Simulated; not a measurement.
The numbers below are computed, except where a source is named.
The lutetium ion Lu4+, configuration [Kr] 4d10 4f14 5s1 5p6 (not the ground configuration).

Code: a radial shooting solver on a logarithmic mesh with Libxc functionals. Model: scalar-relativistic Kohn-Sham, BLYP, spin-polarised, spherical densities, finite nucleus; open shells are filled with parallel spins first (spin-orbit coupling, left out, can overturn this in heavy ions); Fermi nuclear charge, rms radius 5.37 fm.

Energy parts (eV):
part                      energy
total                 -396126.03
kinetic                432724.74
electron-nucleus      -973063.27
Hartree                152367.78
exchange-correlation    -8155.28

Orbitals (lengths in bohr, moments of r in powers of bohr; r(max) is where P^2 peaks):
orbital  occ.  eigenvalue (eV)       <r^4>   <1/r>      <r^2>   r(max)
1s up       1        -63277.86   7.072e-07   82.19  0.0005122  0.01214
1s down     1        -63277.73   7.072e-07   82.19  0.0005122  0.01214
2s up       1        -10809.26   0.0001081   19.18   0.007920  0.06931
2s down     1        -10809.18   0.0001081   19.18   0.007920  0.06931
2p up       3        -9517.021  0.00008341   17.56   0.006493  0.05659
2p down     3        -9516.938  0.00008341   17.56   0.006493  0.05659
3s up       1        -2483.447    0.004024   7.091    0.05168   0.1957
3s down     1        -2483.370    0.004024   7.091    0.05168   0.1957
3p up       3        -2095.524    0.004284   6.589    0.05225   0.1931
3p down     3        -2095.446    0.004284   6.589    0.05225   0.1931
3d up       5        -1629.243    0.003331   6.238    0.04343   0.1573
3d down     5        -1629.164    0.003331   6.238    0.04343   0.1574
4s up       1        -529.7855     0.09704   2.999     0.2582   0.4461
4s down     1        -529.6421     0.09694   2.999     0.2581   0.4462
4p up       3        -402.5339      0.1294   2.733     0.2939   0.4671
4p down     3        -402.3716      0.1291   2.733     0.2937   0.4672
4d up       5        -236.4185      0.1984   2.418     0.3487   0.4809
4d down     5        -236.1942      0.1975   2.420     0.3480   0.4809
5s up       1        -104.9343       3.217   1.155      1.482    1.037
5s down     0        -103.9257       3.246   1.154      1.487    1.036
5p up       3         -74.2605       6.046  0.9788      2.003    1.175
5p down     3         -73.3539       6.167  0.9750      2.020    1.177
4f up       7         -53.9684       1.040   1.848     0.6371   0.4688
4f down     7         -53.5424       1.029   1.854     0.6324   0.4684

The highest occupied level is 4f down at -53.542 eV. The configuration is held as typed, so some empty levels lie below it. Spin moment in Bohr magnetons: 1. Summed over all electrons, <r^2> = 29.11 bohr^2, which gives a Langevin (diamagnetic) susceptibility term of -23.1 x 10^-6 cm^3/mol.

Time and hardware: the calculation behind this needed 0.22 s of wall time on one thread (processor not recorded).
